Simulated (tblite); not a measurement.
Compound: C6H10ClFSi.
Structure used (GFN2-xTB), in Å, numbered top down from 1:
```xyz
19
C6H10ClFSi angstrom
C     -2.5432    0.7499    0.1807
C     -1.1825    0.2760   -0.2354
C     -0.3772    1.2993   -0.9718
C     -0.7431   -0.9524    0.0380
Si     0.9133   -1.7075   -0.4112
C      2.2795   -0.8210    0.5756
F      3.5383   -1.1883    0.2387
C      2.0910    0.0767    1.5312
Cl     3.3435    0.8563    2.4225
H     -3.1013   -0.0339    0.6858
H     -2.4531    1.6033    0.8527
H     -3.1100    1.0778   -0.6901
H     -0.2786    2.2026   -0.3709
H      0.6147    0.9306   -1.2136
H     -0.8850    1.5761   -1.8954
H     -1.4247   -1.6101    0.5649
H      1.2704   -1.5800   -1.8286
H      0.9447   -3.1191   -0.0153
H      1.0935    0.3730    1.8057
```

Computed with GFN2-xTB (tblite): harmonic, unscaled wavenumbers at the GFN2-xTB geometry, gas phase. The method is semi-empirical: single wavenumbers can be off by several per cent or more. Modes of hydrogen on silicon can be 10 to 20 % off. One conformer, not necessarily the lowest.

Harmonic wavenumbers (cm⁻¹): 28.6, 38.4, 51.1, 75.0, 127.2, 145.8, 150.5, 196.1, 202.7, 262.3, 358.8, 380.6, 415.4, 439.6, 451.1, 515.1, 580.3, 687.5, 742.6, 771.5, 776.2, 784.0, 793.3, 803.4, 913.5, 969.0, 983.7, 1070.3, 1076.4, 1080.1, 1177.3, 1209.4, 1321.4, 1397.9, 1407.2, 1466.8, 1472.5, 1481.1, 1482.7, 1631.7, 1686.9, 2224.6, 2241.3, 2998.8, 3003.1, 3012.6, 3019.5, 3028.8, 3048.9, 3060.7, 3105.4.

A = 1572, B = 610.8, C = 490.4 MHz; mass 164.022 u (most abundant isotopes); point group C1, symmetry number 1.

Problem. Zero-point energy?

Solution. ½Σν̃ = 30174 cm⁻¹ = 86.27 kcal/mol.

Problem. Give the ideal-gas entropy at 400 K and 1 bar in the rigid-rotor, harmonic-oscillator model (classical rotation).

Solution. Translation 42.68, rotation 31.78, vibration 54.80: S = 129.3 cal/(mol K).

Problem. And Cp and H(400 K) − H(0)?

Solution. Cp = 54.30 cal/(mol K), of which vibrations give 46.35 (their classical limit is 51 R = 101.3); H(400 K) − H(0) = 13.55 kcal/mol without the zero-point energy, 10.37 from vibrations.

Problem. Blend soft modes into free rotors: weight 1/[1 + (100 cm⁻¹/ν̃)⁴] for the oscillator and the rest for a rotor with moment μB/(μ + B), μ = h/(8π²ν), B = 10⁻⁴⁴ kg m². What vibrational entropy results?

Solution. 48.21 cal/(mol K) in place of 54.80, which changes −T·S at 400 K by +2.64 kcal/mol.

Problem. Which modes carry the vibrational entropy at 400 K?

Solution. 28.6 cm⁻¹: 6.51; 38.4 cm⁻¹: 5.92; 51.1 cm⁻¹: 5.36; 75.0 cm⁻¹: 4.60; 127.2 cm⁻¹: 3.56; 145.8 cm⁻¹: 3.29 cal/(mol K); the other 45 give 25.57 together.

Problem. What must be added to the electronic energy to get the Gibbs energy at 400 K and 1 bar?

Solution. ZPE + [H(400 K) − H(0)] − T·S = 86.27 + 13.55 − 51.70 = 48.12 kcal/mol.

Problem. How do the functions run with temperature in this model?

Solution. 
| T (K) | S (cal/(mol K)) | Cp (cal/(mol K)) | H − H(0) (kcal/mol) | G − H(0) (kcal/mol) | ln q(vib) |
| --- | --- | --- | --- | --- | --- |
| 100 | 79.0 | 23.7 | 1.64 | -6.26 | 3.60 |
| 200 | 98.9 | 34.8 | 4.57 | -15.21 | 7.58 |
| 300 | 115.0 | 45.1 | 8.57 | -25.93 | 11.17 |
| 500 | 142.2 | 62.0 | 19.38 | -51.74 | 17.71 |
| 800 | 175.2 | 78.1 | 40.61 | -99.55 | 26.38 |
| 1000 | 193.4 | 85.0 | 56.95 | -136.45 | 31.53 |

q(vib) and H(0) count from the zero-point level.

Hindered rotation and anharmonicity are outside this model. Other conformers, if any are populated, would add a mixing term that is left out. The structure is chiral; the term R ln 2 for an equal mix with its mirror image is left out.

Time and hardware: the GFN2-xTB harmonic vibrations run behind this (19 atoms in its input) needed 0.77 s of wall time on one thread of Arm Neoverse V2. The host was shared with other jobs.
